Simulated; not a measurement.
Reactions of CH7AlSSi (`[CH3][Al]([SiH3])[SH]`).

Isolated molecules relaxed with PBE0-D4/def2-TZVP; ΔE leaves out vibrations. CCSD(T)/CBS adds triple-zeta CCSD(T) − MP2 to the extrapolated MP2 energy (def2 sets, frozen cores). This one scheme is used for every species. DFT in def2-TZVPP. Triplets are unrestricted, without spin–orbit coupling. For As, Ga, Ge outer-core shells are correlated without core-valence functions, which leaves a few kJ/mol of doubt a bond. Scalar relativity is left out up to krypton. One conformer a species, not always the lowest.

```csv
reaction,r2SCAN-D4 (kJ/mol),PBE0-D4 (kJ/mol),MP2/CBS(def2) (kJ/mol),CCSD(T)/CBS(def2) (kJ/mol)
`[CH3][Al]([SiH3])[SH]` + `[F][GeH2][GaH2]` → `[SiH3][GeH2][GaH2]` + `[CH3][Al]([F])[SH]`,-157,-151,-173,-163
`[CH3][Al]([SiH3])[SH]` + HCl → `[CH3][Al]([SiH3])[Cl]` + H₂S,-48,-46,-49,-49
`[CH3][Al]([SiH3])[SH]` + `C[NH][Ge]([F])([F])[F]` → `C[N](C)[Ge]([F])([F])[F]` + `[SiH3][AlH][SH]`,75,72,76,73
`[CH3][Al]([SiH3])[SH]` → `[CH2]` (triplet) + `[SiH3][AlH][SH]`,462,479,497,482
`[CH3][Al]([SiH3])[SH]` + NH₃ → `[CH3][Al]([NH2])[SiH3]` + H₂S,27,31,28,26
`[CH3][Al]([SiH3])[SH]` + H–F → `[F][Al]([SiH3])[SH]` + CH₄,-194,-181,-189,-188
`[CH3][Al]([SiH3])[SH]` + `O[BH][GeH3]` → `[CH3][Al]([SiH3])[BH]O` + `[SH][GeH3]`,118,112,122,117
`[CH3][Al]([SiH3])[SH]` + `N[AsH2]` → `[SiH3]N[AsH2]` + `[CH3][AlH][SH]`,-40,-32,-57,-47
`[CH3][Al]([SiH3])[SH]` + `OC(F)(F)F` → `FC(F)(F)O[SiH3]` + `[CH3][AlH][SH]`,-70,-56,-84,-75
`[CH3][Al]([SiH3])[SH]` + `OP([SiH3])S` → `OP([SiH3])[SiH3]` + `[CH3][Al]([SH])[SH]`,-90,-85,-99,-94
```

Largest T1 diagnostic: 0.014, for `OP([SiH3])S`.

Wall times of runs on species here (2 to 13 atoms): PBE0-D4/def2-TZVPP single point (27 runs), 0.15 to 8.5 s each on 2 to 4 threads, plus one NVIDIA H100 GPU for one of the runs; PBE0-D4/def2-TZVP vibrational analysis (25 runs), 1.2 s to 4.4 min each on 2 to 4 threads, plus one NVIDIA H100 GPU for 2 of the runs. They ran on various AMD EPYC, Arm Neoverse and Intel Xeon processors (where recorded). Some hosts and some GPUs were shared, so the times are rough. The program was a development build.
